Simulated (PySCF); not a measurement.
PySCF calculation with shielding tensors at PBE0/pcSseg-1 (GIAO) and GFN2-xTB geometry; fast rotation and ring inversion assumed for equivalent nuclei, one conformer, isolated molecule, non-relativistic.

References, each an isolated molecule treated in the same way: TMS for $^{1}$H (31.72 ppm) and $^{13}$C (186.93 ppm). Shifts are as computed. Against solution values, carbons near 30 ppm lie about +3 ppm off and those near 130 ppm about +5 ppm. Of 1211 compounds with measured shifts, 218 miss one by over three times the rms of a fit or turn the order of signals round; such compounds aren't used in these exercises. OH and NH positions are gas-phase values without hydrogen bonding to other molecules.

**Question.** Order these molecules by the shift of their most deshielded carbon-bound hydrogen, lowest δ first.
A. C=C(C)C(=C)C(=C)CCF
B. C=CN([SiH3])[C@H](C)C(=C)C
C. N#Cc1c[nH]nn1
D. [SiH3]N[C@]12CC[C@H](CC1)C2
E. C=C[Si]1(C(=C)F)[SiH2]O[SiH2]1

**Answer.** D (2.10 ppm, hydrogen on an sp3 CH in a ring), A (5.72 ppm, hydrogen on a terminal =CH2 carbon), B (6.41 ppm, hydrogen on an alkene carbon bearing nitrogen), E (6.90 ppm, hydrogen on a terminal =CH2 carbon), C (8.10 ppm, hydrogen on an aromatic CH next to a ring nitrogen).

**Question.** Order these molecules by the shift of their most shielded carbon-bound hydrogen, lowest δ first.
A. N#Cc1c[nH]nn1
B. C=C[Si]1(C(=C)F)[SiH2]O[SiH2]1
C. [SiH3]N[C@]12CC[C@H](CC1)C2
D. C=C(C)C(=C)C(=C)CCF

**Answer.** C (1.29 ppm, hydrogen on an sp3 CH2 in a ring), D (2.11 ppm, hydrogen on an allylic methyl carbon), B (5.19 ppm, hydrogen on a terminal =CH2 carbon), A (8.10 ppm, hydrogen on an aromatic CH next to a ring nitrogen).

**Question.** How many $^{13}$C and $^{1}$H signals does each give (equivalence by symmetry and fast rotation, but not about amide C–N or C=N bonds)? `C=CN([SiH3])[C@H](C)C(=C)C`, `C=C[Si]1(C(=C)F)[SiH2]O[SiH2]1`, `[SiH3]N[C@]12CC[C@H](CC1)C2`, `N#Cc1c[nH]nn1`, `C=C(C)C(=C)C(=C)CCF`

**Answer.** C=CN([SiH3])[C@H](C)C(=C)C: 7 C, 9 H; C=C[Si]1(C(=C)F)[SiH2]O[SiH2]1: 4 C, 7 H; [SiH3]N[C@]12CC[C@H](CC1)C2: 5 C, 8 H; N#Cc1c[nH]nn1: 3 C, 2 H; C=C(C)C(=C)C(=C)CCF: 9 C, 9 H.

Cost: 5 timed runs behind this (PBE0/pcSseg-1 NMR shielding; inputs of 9 to 24 atoms) took 17 s to 2.4 min of wall time each (median 97 s), on one thread of various Arm Neoverse and Intel Xeon processors (where recorded). Some hosts were shared with other jobs, which can slow a run.
